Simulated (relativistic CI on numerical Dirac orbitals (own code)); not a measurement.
**Cn43+: sensitivity of the levels to the model**

Base calculation: Dirac-Coulomb-Breit CI, separate exchange-only KLI orbitals for each configuration, model QED, unscaled Slater integrals.

CI space (outside the closed core [Kr] 4d10 4f14): 5s2 5p6 5d, 5s2 5p6 5f, 5s2 5p5 5d2, 5s2 5p6 5g, 5s2 5p5 5d 5f, 5s2 5p6 6s, 5s 5p6 5d2, 5s2 5p5 5d 5g, 5s2 5p6 6p, 5s 5p6 5d 5f, 5s2 5p6 6d, 5s2 5p5 5d 6s, 5p6 5d3, 5p5 5d4, 5p5 5d3 5f. Double excitations out of closed p, d and f shells are left out; levels of such configurations are missing from the list, as are those of other unlisted configurations, and high levels can miss mixing partners. These lack a partner that the ground configuration has and come out too high: 5s2 5p5 5d 5g, 5s2 5p5 5d 6s.

Variants: (1) P86 correlation estimate; (2) QED terms removed; (3) only the first 3 configurations. Shifts of the energy above 5s2 5p6 5d 2D_3/2, in eV, for the lowest level and the first level of each name with at least 55 % of one term (blank where a level changes its place among those of its configuration and J or its character, or is not in the variant):

```
               Level     Base    Δ(1)    Δ(2)    Δ(3)
   5s2 5p6 5d 2D_3/2    0.000   0.000   0.000   0.000
   5s2 5p6 5d 2D_5/2   41.903   0.000  -0.073  +0.040
 5s2 5p5 5d2 4D°_1/2  165.195  +0.174  +0.522  -1.320
 5s2 5p5 5d2 4G°_9/2  205.659  +0.174  +0.453  -0.958
5s2 5p5 5d2 2H°_11/2  209.576  +0.175  +0.453  -0.849
 5s2 5p5 5d2 2G°_9/2  216.679  +0.174  +0.452  -1.125
 5s2 5p5 5d2 2F°_5/2  224.211  +0.172  +0.374  -1.151
 5s2 5p5 5d2 2P°_1/2  234.237  +0.175  +0.455  -1.082
5s2 5p5 5d2 4G°_11/2  247.315  +0.174  +0.380  -0.875
  5s2 5p6 5f 2F°_5/2  264.557  +0.168  +0.136  -0.468
  5s2 5p6 5f 2F°_7/2  277.657  +0.169  +0.136  -0.577
   5s2 5p6 6s 2S_1/2  345.923  +1.199  -1.095        
  5s2 5p6 6p 2P°_1/2  402.109  +1.404  -0.345        
5s2 5p5 5d 5f 4G_5/2  409.609  +0.331  +0.552
```

At this charge energies of transitions that change n are usually good to better than 1 %, and those within a shell (Δn = 0) to a few per cent.

Ionisation energy from the two ground configurations alone: base 1625.28 eV; P86 correlation estimate 1627.07 eV.

LS names give the leading component of a level, which can be under half, so a name can repeat, a term be missing and a line seem to break the LS rules.

Cost: 4 timed runs behind this took 0.37 to 3.1 s of wall time each, on one thread of Intel Xeon Platinum 8259CL (Skylake/Cascade Lake). The hosts were shared, so the times are rough.
